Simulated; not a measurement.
Species: Fr. Configuration: [Hg] 6p4 7s1 6d2 (not the ground configuration). Method: Dirac Kohn-Sham, exchange-only LDA, spin-unpolarised, spherical densities, point nucleus; open shells fill j = l - 1/2 first; computed with a radial shooting solver on a logarithmic mesh with Libxc functionals.

Normalised radial functions P(r) = r R(r) (large component), r in bohr:

r	5d5/2	6d5/2
0.0018	0.0001	0.0000
0.002112	0.0001	0.0000
0.002498	0.0001	0.0000
0.002932	0.0002	0.0000
0.00344	0.0003	0.0001
0.004037	0.0005	0.0001
0.004776	0.0009	0.0002
0.005604	0.0014	0.0003
0.006577	0.0021	0.0004
0.00778	0.0034	0.0007
0.00913	0.0052	0.0011
0.01071	0.0079	0.0017
0.01257	0.0120	0.0025
0.01487	0.0185	0.0039
0.01745	0.0274	0.0058
0.02048	0.0403	0.0085
0.02423	0.0594	0.0125
0.02843	0.0844	0.0177
0.03337	0.1175	0.0246
0.03916	0.1596	0.0335
0.04632	0.2136	0.0448
0.05436	0.2720	0.0570
0.06379	0.3319	0.0695
0.07546	0.3862	0.0808
0.08855	0.4157	0.0868
0.1039	0.4065	0.0846
0.1219	0.3423	0.0709
0.1442	0.2053	0.0418
0.1693	0.0131	0.0013
0.1986	-0.2139	-0.0463
0.235	-0.4390	-0.0929
0.2758	-0.5787	-0.1206
0.3236	-0.5899	-0.1203
0.3798	-0.4436	-0.0859
0.4492	-0.1342	-0.0171
0.5272	0.2516	0.0656
0.6186	0.6409	0.1437
0.7318	0.9583	0.1964
0.8588	1.1105	0.2011
1.008	1.1011	0.1549
1.183	0.9598	0.0638
1.399	0.7319	-0.0638
1.642	0.5022	-0.1953
1.927	0.3056	-0.3167
2.279	0.1580	-0.4164
2.675	0.0728	-0.4754
3.139	0.0286	-0.4974
3.683	0.0094	-0.4860
4.357	0.0023	-0.4452
5.113	0.0005	-0.3871
6	0.0001	-0.3180
7.098	0.0000	-0.2424
8.329	0.0000	-0.1748
9.775	0.0000	-0.1170
11.47	0.0000	-0.0721
13.57	0.0000	-0.0394
15.92	0.0000	-0.0200

5d5/2: eigenvalue -59.950 eV, 2 radial nodes at r = 0.171, 0.476 bohr, <r> = 1.05 bohr, 90 % of the charge inside 1.54 bohr. 6d5/2 (empty): eigenvalue -0.953 eV, 3 radial nodes at r = 0.170, 0.465, 1.29 bohr, <r> = 4.47 bohr, 90 % of the charge inside 7.23 bohr.

The calculation behind this took 0.23 s (wall time) on one thread (processor not recorded).
